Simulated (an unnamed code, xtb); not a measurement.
Molecule: sum formula SnOCl, charge 0, multiplicity 2. It need not be the lowest isomer of its formula. SMILES: [O]=[Sn][Cl]

Atoms: Sn1, O2, Cl3. Bonds: Sn1-O2, Sn1-Cl3.

Optimised bond lengths (Å) and angles (degrees) at several levels: GFN1-xTB with xtb; GFN2-xTB with xtb; SVWN5/def2-TZVP with the unnamed code; r2SCAN/def2-TZVP with the unnamed code; PBE0/def2-TZVP with the unnamed code; wB97X-V/def2-TZVP with the unnamed code; MP2/def2-TZVP with the unnamed code.

```csv
coordinate,GFN1-xTB,GFN2-xTB,SVWN5/def2-TZVP,r2SCAN/def2-TZVP,PBE0/def2-TZVP,wB97X-V/def2-TZVP,MP2/def2-TZVP
Sn1-O2,1.828,___,1.857,1.974,1.982,1.983,2.003
Sn1-Cl3,2.398,___,2.348,2.365,2.360,2.351,2.365
O2-Sn1-Cl3,119.2,___,119.5,96.1,94.9,93.6,93.7
```

Question: Some entries are withheld; supply them.

Answer: 
- Sn1-O2, GFN2-xTB: 1.839
- Sn1-Cl3, GFN2-xTB: 2.395
- O2-Sn1-Cl3, GFN2-xTB: 114.0
